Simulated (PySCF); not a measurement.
C4H9O (SMILES CC(C)(C)[O]), doublet, geometry from GFN2-xTB.

Input for PySCF:
```python
from pyscf import gto, scf

mol = gto.Mole()
mol.atom = '''
    C     1.101851    0.089524   -1.006600
    C     0.017726   -0.037210    0.142734
    C    -1.001386   -1.099861   -0.335568
    C    -0.655913    1.351639    0.260624
    O     0.674743   -0.392709    1.223802
    H     0.601904    0.382948   -1.923436
    H     1.832732    0.834838   -0.710337
    H     1.592325   -0.871110   -1.125215
    H    -1.450055   -0.807292   -1.280409
    H    -1.778000   -1.195270    0.419622
    H    -0.512698   -2.064113   -0.445493
    H     0.073641    2.096590    0.566369
    H    -1.104467    1.645022   -0.684019
    H    -1.426992    1.295512    1.025368
'''
mol.basis = 'def2-sv(p)'
mol.charge = 0
mol.spin = 1
mol.verbose = 3
mol.build()

mf = scf.UHF(mol)
mf.kernel()
mf.analyze()
```

Task: What is the computed HOMO energy (HF/def2-SV(P) run with PySCF)?

Result: -11.34 eV

Task: Estimate the total energy that HF/def2-SV(P) returns for this input.

Result: -231.3313 Eh

Task: What is the computed nuclear repulsion energy (HF/def2-SV(P))?

Result: 190.1548 Eh

Task: Give the <S^2> at the level HF/def2-SV(P).

Result: 0.760

Task: Estimate the number of basis functions that HF/def2-SV(P) returns for this input.

Result: 88

Task: Estimate the dipole moment that HF/def2-SV(P) returns for this input.

Result: 1.81 D

These values belong to the state on which the SCF converged, which isn't shown to be the lowest.
